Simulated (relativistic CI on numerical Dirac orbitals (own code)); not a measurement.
Calculated levels, Th⁷³⁺

Calculated at this level of theory: Dirac-Coulomb-Breit CI, separate exchange-only KLI orbitals for each configuration, model QED, unscaled Slater integrals (own radial code, finite nucleus).

Configuration list (outside the closed core [Ne]): 3s2.3p5, 3s2.3p4.3d, 3s.3p6, 3s.3p5.3d, 3s.3p4.3d2, 3p6.3d, 3s2.3p3.3d.4p, 3s2.3p4.4s, 3s.3p4.3d.4s, 3p6.4s, 3s2.3p4.4p, 3p6.4p, 3s2.3p4.4d, 3s2.3p4.4f, 3s.3p5.4s, 3p5.3d.4p, 3s.3p5.4p, 3s.3p5.4d, 3s.3p5.4f, 3s2.3p4.5s, 3s2.3p4.5p, 3s2.3p3.4s.4p, 3s2.3p4.5d, 3s2.3p4.5f, 3s2.3p4.5g, 3s.3p4.4s2, 3s.3p5.5s, 3s.3p5.5p, 3s2.3p3.3d2, 3s2.3p2.3d3, 3s.3p3.3d3, 3s2.3p2.3d2.4s, 3s2.3p2.3d2.4p, 3s2.3p2.3d2.4d, 3p5.3d2, 3p4.3d3, 3p4.3d2.4s, 3p4.3d2.4p, 3p4.3d2.4d, 3s2.3p3.3d.4s, 3s.3p3.3d2.4s, 3s2.3p2.3d.4s2, 3s2.3p2.3d.4s.4p, 3s2.3p2.3d.4s.4d, 3p5.3d.4s, 3p4.3d.4s2, 3p4.3d.4s.4p, 3p4.3d.4s.4d, 3s2.3p3.4s2, 3s.3p3.3d.4s2, 3s2.3p2.4s2.4p, 3s2.3p2.4s2.4d, 3s2.3p3.4p2, 3s2.3p2.3d.4p2, 3s.3p3.3d.4p2, 3s2.3p2.4s.4p2, 3s2.3p2.4p3, 3s2.3p2.4p2.4d. Double excitations out of closed p, d and f shells are left out; levels of such configurations are missing from the list, as are those of other unlisted configurations, and high levels can miss mixing partners. These lack a partner that the ground configuration has and come out too high: 3s2.3p4.4f, 3s.3p5.4p, 3s.3p5.4d, 3s.3p5.4f, 3s2.3p4.5s.

The lowest level is 3s2.3p5 2P°_3/2, with 99 % of that term; Hund's rules for 3s2.3p5 give 2P° with J = 3/2, in agreement.

| No. | Configuration | Term | J | E (eV) | % | Next component (%) | Landé g | Lifetime (s) |
| --- | --- | --- | --- | --- | --- | --- | --- | --- |
| 1 | 3s2.3p5 | 2P° | 3/2 | 0.00 | 99 |  | 1.313 |  |
| 2 | 3s2.3p4.3d | 2D | 3/2 | 304.52 | 34 | 34 4D | 1.162 | 2.08e-10 |
| 3 | 3s2.3p4.3d | 4D | 5/2 | 313.44 | 33 | 27 2F | 1.143 | 8.46e-11 |
| 4 | 3s2.3p4.3d | 4P | 1/2 | 314.43 | 52 | 25 2P | 1.772 | 2.52e-11 |
| 5 | 3s2.3p4.3d | 2F | 7/2 | 315.90 | 37 | 29 2G | 1.089 | 1.33e-02 |
| 6 | 3s2.3p4.3d | 2D | 3/2 | 342.37 | 64 | 19 4F | 0.822 | 1.61e-10 |
| 7 | 3s2.3p4.3d | 2F | 7/2 | 502.25 | 49 | 41 4D | 1.237 | 2.54e-08 |
| 8 | 3s2.3p4.3d | 4F | 9/2 | 504.32 | 67 | 32 2G | 1.241 | 2.63e-08 |
| 9 | 3s2.3p4.3d | 2P | 1/2 | 516.20 | 62 | 21 2S | 1.093 | 3.16e-12 |
| 10 | 3s2.3p4.3d | 2D | 5/2 | 542.62 | 56 | 21 4P | 1.196 | 1.46e-09 |
| 11 | 3s2.3p4.3d | 2P | 3/2 | 551.39 | 44 | 33 2D | 1.195 | 7.44e-13 |
| 12 | 3s2.3p4.3d | 2D | 5/2 | 556.54 | 62 | 18 4D | 1.188 | 5.32e-13 |
| 13 | 3s2.3p3.3d2 | 4F° | 3/2 | 628.33 | 28 | 25 2D° | 0.884 | 3.34e-11 |
| 14 | 3s2.3p3.3d2 | 2F° | 5/2 | 637.07 | 24 | 23 4F° | 0.970 | 2.38e-11 |
| 15 | 3s2.3p3.3d2 | 4D° | 1/2 | 637.79 | 48 | 28 2P° | 0.208 | 1.40e-11 |
| 16 | 3s2.3p3.3d2 | 2G° | 7/2 | 638.28 | 26 | 21 2F° | 1.020 | 5.23e-11 |
| 17 | 3s2.3p3.3d2 | 2P° | 3/2 | 671.50 | 23 | 20 2D° | 1.340 | 2.57e-11 |
| 18 | 3s2.3p3.3d2 | 4G° | 9/2 | 821.95 | 33 | 16 6F° | 1.162 | 5.25e-11 |
| 19 | 3s2.3p3.3d2 | 2F° | 7/2 | 828.38 | 22 | 21 4F° | 1.195 | 8.58e-12 |
| 20 | 3s2.3p3.3d2 | 4D° | 3/2 | 842.75 | 34 | 18 2D° | 1.086 | 1.69e-12 |
| 21 | 3s2.3p3.3d2 | 4P° | 1/2 | 843.26 | 42 | 22 2S° | 1.623 | 1.88e-12 |
| 22 | 3s2.3p3.3d2 | 2F° | 5/2 | 843.48 | 25 | 18 4D° | 1.114 | 1.63e-12 |
| 23 | 3s2.3p3.3d2 | 4D° | 5/2 | 844.27 | 27 | 20 4P° | 1.371 | 7.80e-12 |
| 24 | 3s2.3p3.3d2 | 2H° | 11/2 | 844.96 | 41 | 32 4G° | 1.127 | 1.25e-10 |
| 25 | 3s2.3p3.3d2 | 2F° | 7/2 | 851.38 | 30 | 27 2G° | 1.095 | 2.06e-12 |
| 26 | 3s2.3p3.3d2 | 2G° | 7/2 | 867.00 | 23 | 20 2F° | 1.107 | 6.67e-13 |
| 27 | 3s2.3p3.3d2 | 2D° | 5/2 | 867.56 | 26 | 20 4F° | 1.175 | 6.97e-13 |
| 28 | 3s2.3p3.3d2 | 2P° | 3/2 | 872.35 | 23 | 17 4P° | 1.285 | 6.61e-13 |
| 29 | 3s2.3p3.3d2 | 2G° | 9/2 | 875.28 | 39 | 25 2H° | 1.068 | 5.91e-13 |
| 30 | 3s2.3p3.3d2 | 2D° | 3/2 | 883.84 | 25 | 25 4F° | 1.069 | 8.60e-13 |
| 31 | 3s2.3p3.3d2 | 2F° | 5/2 | 892.06 | 46 | 22 2D° | 0.932 | 8.49e-13 |
| 32 | 3s2.3p3.3d2 | 2P° | 1/2 | 895.62 | 48 | 36 4D° | 0.667 | 8.60e-13 |
| 33 | 3s2.3p5 | 2P° | 1/2 | 911.85 | 99 | 1 3s2.3p3.3d2 2P° | 0.636 | 7.02e-11 |
| 34 | 3s2.3p2.3d3 | 4F | 3/2 | 973.32 | 33 | 25 2D | 0.741 | 9.95e-12 |
| 35 | 3s2.3p3.3d2 | 4G° | 11/2 | 1035.09 | 42 | 25 2H° | 1.204 | 1.88e-12 |
| 36 | 3s2.3p3.3d2 | 2D° | 5/2 | 1046.20 | 30 | 22 2F° | 1.208 | 1.35e-12 |
| 37 | 3s2.3p3.3d2 | 2F° | 7/2 | 1050.42 | 31 | 30 4D° | 1.224 | 1.51e-12 |
| 38 | 3s2.3p3.3d2 | 4F° | 9/2 | 1054.44 | 41 | 26 2G° | 1.204 | 6.34e-13 |
| 39 | 3s2.3p3.3d2 | 2P° | 1/2 | 1071.43 | 48 | 21 4D° | 0.960 | 5.28e-13 |
| 40 | 3s2.3p3.3d2 | 2F° | 7/2 | 1091.45 | 33 | 23 4D° | 1.169 | 3.76e-13 |
| 41 | 3s2.3p3.3d2 | 2D° | 5/2 | 1095.40 | 30 | 21 2F° | 1.151 | 5.66e-13 |
| 42 | 3s2.3p3.3d2 | 2P° | 3/2 | 1096.19 | 32 | 22 2D° | 1.277 | 9.07e-13 |
| 43 | 3s2.3p3.3d2 | 2P° | 3/2 | 1112.63 | 31 | 27 2D° | 1.251 | 3.20e-13 |
| 44 | 3s2.3p2.3d3 | 4F | 5/2 | 1173.14 | 34 | 19 6G | 1.051 | 1.09e-12 |
| 45 | 3s.3p6 | 2S | 1/2 | 1175.57 | 66 | 12 3s2.3p4.3d 2S | 1.788 | 1.64e-13 |
| 46 | 3s2.3p2.3d3 | 4P | 3/2 | 1181.37 | 19 | 17 4F | 1.142 | 1.02e-12 |
| 47 | 3s2.3p2.3d3 | 2H | 9/2 | 1186.71 | 27 | 23 2G | 1.012 | 9.40e-13 |
| 48 | 3s2.3p2.3d3 | 2G | 7/2 | 1188.00 | 26 | 17 2F | 1.018 | 9.49e-13 |
| 49 | 3s2.3p2.3d3 | 4P | 1/2 | 1189.08 | 31 | 23 2P | 1.772 | 9.81e-13 |
| 50 | 3s2.3p4.3d | 4D | 1/2 | 1202.43 | 74 | 12 2P | 0.358 | 1.15e-12 |
| 51 | 3s2.3p4.3d | 4F | 3/2 | 1214.83 | 36 | 30 4D | 0.896 | 4.18e-11 |
| 52 | 3s2.3p4.3d | 4F | 5/2 | 1223.48 | 51 | 36 2F | 0.970 | 1.98e-12 |
| 53 | 3s2.3p4.3d | 2G | 7/2 | 1224.52 | 60 | 25 2F | 0.987 | 1.71e-10 |
| 54 | 3s2.3p2.3d3 | 2D | 5/2 | 1224.59 | 24 | 19 2F | 1.191 | 8.86e-13 |
| 55 | 3s2.3p4.3d | 2D | 5/2 | 1266.06 | 42 | 32 2F | 1.105 | 6.74e-14 |
| 56 | 3s2.3p4.3d | 2P | 3/2 | 1270.88 | 36 | 31 2D | 1.193 | 6.54e-14 |
| 57 | 3s2.3p4.3d | 2P | 1/2 | 1284.64 | 32 | 23 3s.3p6 2S | 1.700 | 2.78e-14 |
| 58 | 3s2.3p2.3d3 | 4F | 7/2 | 1384.83 | 24 | 12 2G | 1.131 | 5.70e-13 |
| 59 | 3s2.3p2.3d3 | 4F | 9/2 | 1391.85 | 22 | 18 2H | 1.119 | 5.55e-13 |
| 60 | 3s2.3p2.3d3 | 4F | 3/2 | 1400.04 | 22 | 18 2D | 1.081 | 5.08e-13 |
| 61 | 3s2.3p4.3d | 4D | 7/2 | 1403.84 | 46 | 38 4F | 1.291 | 1.13e-10 |
| 62 | 3s2.3p2.3d3 | 2P | 1/2 | 1404.02 | 27 | 25 4P | 1.552 | 5.10e-13 |
| 63 | 3s2.3p2.3d3 | 4P | 5/2 | 1404.36 | 22 | 18 2D | 1.328 | 5.51e-13 |
| 64 | 3s2.3p2.3d3 | 2H | 11/2 | 1404.79 | 38 | 19 4G | 1.072 | 5.34e-13 |
| 65 | 3s2.3p4.3d | 2P | 3/2 | 1416.49 | 49 | 21 4P | 1.290 | 4.72e-11 |
| 66 | 3s2.3p2.3d3 | 2F | 7/2 | 1418.50 | 30 | 21 2G | 1.065 | 4.85e-13 |
| 67 | 3s2.3p4.3d | 2G | 9/2 | 1420.00 | 67 | 32 4F | 1.163 | 1.18e-10 |
| 68 | 3s2.3p2.3d3 | 2F | 5/2 | 1420.10 | 26 | 21 2D | 1.064 | 4.72e-13 |
| 69 | 3s2.3p4.3d | 2F | 5/2 | 1421.57 | 46 | 18 4P | 1.114 | 1.09e-10 |
| 70 | 3s2.3p4.3d | 2D | 5/2 | 1430.10 | 51 | 32 4P | 1.261 | 8.38e-11 |

Energies count from the lowest computed level; ° marks odd parity; lifetimes are radiative, by E1, M1, E2, M2, E3 decay to levels of this space only.

The mean weight of the leading LS term, summed over parents, in these 70 levels is 40 %, and that of the leading jj configuration (from the same eigenvectors) 98 %, so jj coupling describes them better and the LS labels are nominal.

At this charge energies of transitions that change n are usually good to better than 1 %, and those within a shell (Δn = 0) to a few per cent.

LS names give the leading component of a level, which can be under half, so a name can repeat, a term be missing and a line seem to break the LS rules.

Time and hardware: the calculation behind this needed 11 s of wall time on one thread of Arm Neoverse V2. The host was shared with other jobs.
